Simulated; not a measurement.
A set of 12 reactions (hydrogenolysis), with CCSD(T)/CBS values in kJ/mol:

```csv
reaction,ΔE
`N[SiH2][SbH2]` + H₂ → `[SiH3][SbH2]` + NH₃,18.6
`BN(C)[SiH2]S` + H₂ → `BN(C)[SiH3]` + H₂S,39.2
`C[CH2][InH][NH2]` + H₂ → `C[CH2][InH2]` + NH₃,10.9
`O/C=N/BF` + H₂ → `C=NBF` + H₂O,-23.4
`O=C[SiH2][CH2][InH2]` + H₂ → `[SiH3][CH2][InH2]` + `C=O`,-31.7
`[F][GaH][CH2]S` + H₂ → `[CH3][GaH][F]` + H₂S,-77.4
`[F][Ga]([F])[O][SiH3]` + H₂ → `[F][GaH][F]` + `O[SiH3]`,33.7
`CO[SiH2][Se]C` + H₂ → `C[Se][SiH3]` + CH₃OH,80.3
`C[C](C)([GaH2])CO` + H₂ → `[GaH3]` + `CC(C)CO`,-7.4
`C[NH][Al]([F])[Cl]` + H₂ → `C[NH][AlH][F]` + HCl,141.4
`[SiH3]S[CH2][GeH3]` + H₂ → `CS[SiH3]` + GeH₄,-33.0
`C=C[SiH](C)O` + H₂ → `C=C[SiH2]O` + CH₄,-19.1
```

Computed with an electronic-structure code on PBE0-D4/def2-TZVP structures; ΔE is electronic, products minus reactants. CBS: MP2 limit from def2 TZ/QZ plus the TZ coupled-cluster correction, frozen cores. This one scheme is used for every species. DFT in def2-TZVPP. B3LYP here is the variant with VWN-RPA as its local correlation; programs differ in this. def2 core potentials past Kr. For Ga, Ge, In, Sb, Se outer-core shells are correlated without core-valence functions, which leaves a few kJ/mol of doubt a bond. Scalar relativity is left out up to krypton. One conformer a species, not always the lowest. Close contacts that the SMILES don't draw, and that count in the energies: S···Ga 2.77 Å in `[F][GaH][CH2]S`; O···Ga 2.22 Å in `C[C](C)([GaH2])CO`.

Question: Give the mean, mean absolute and largest difference (level minus CCSD(T)/CBS, kJ/mol) for: PBE-D4, PBE0-D4, B3LYP-D4, ωB97M-V, PBE, PBE0, MP2/def2-TZVPP, SCS-MP2/def2-TZVPP, CCSD/def2-TZVPP, CCSD(T)/def2-TZVPP, HF/def2-QZVPP, HF/CBS(def2), MP2/CBS(def2), CCSD/CBS(def2). (Best estimate.)

Answer: Computed: 
```csv
level,mean,mean absolute,largest
PBE-D4,0.0,7.0,18.9
PBE0-D4,-3.6,6.4,-14.2
B3LYP-D4,-2.5,4.7,-11.7
ωB97M-V,-2.8,4.7,11.4
PBE,-6.1,9.7,-16.8
PBE0,-9.1,11.0,-21.6
MP2/def2-TZVPP,5.0,5.1,11.1
SCS-MP2/def2-TZVPP,-1.0,3.5,9.2
CCSD/def2-TZVPP,-7.1,7.5,-12.4
CCSD(T)/def2-TZVPP,-2.3,3.8,-6.8
HF/def2-QZVPP,-22.9,22.9,-57.6
HF/CBS(def2),-22.9,22.9,-58.0
MP2/CBS(def2),7.2,7.2,10.2
CCSD/CBS(def2),-4.9,4.9,-8.9
```

The largest T1 diagnostic in the set is 0.015, for `C=O` (customary mark 0.02).

CCSD(T)/CBS is a level of theory with its own doubt, and the functionals carry their triple-zeta basis error, so these figures describe this set and don't rank the functionals.

Wall times of runs on species here (2 to 17 atoms): PBE-D4/def2-TZVPP single point (35 runs), 0.1 to 14 s each on 2 to 4 threads, plus one NVIDIA H100 GPU for 3 of the runs; B97M-V/def2-TZVPP single point (31 runs), 0.15 to 22 s each on 2 to 4 threads, plus one NVIDIA H100 GPU for one of the runs; MP2/def2-QZVPP single point (23 runs), 4.3 to 46 s each on 2 to 4 threads, plus one NVIDIA H100 GPU for 3 of the runs; PBE0-D4/def2-TZVP vibrational analysis (30 runs), 0.15 s to 5.1 min each on 2 to 4 threads. They ran on various AMD EPYC, Arm Neoverse and Intel Xeon processors (where recorded). Some hosts and some GPUs were shared with other jobs. The program was a development build.
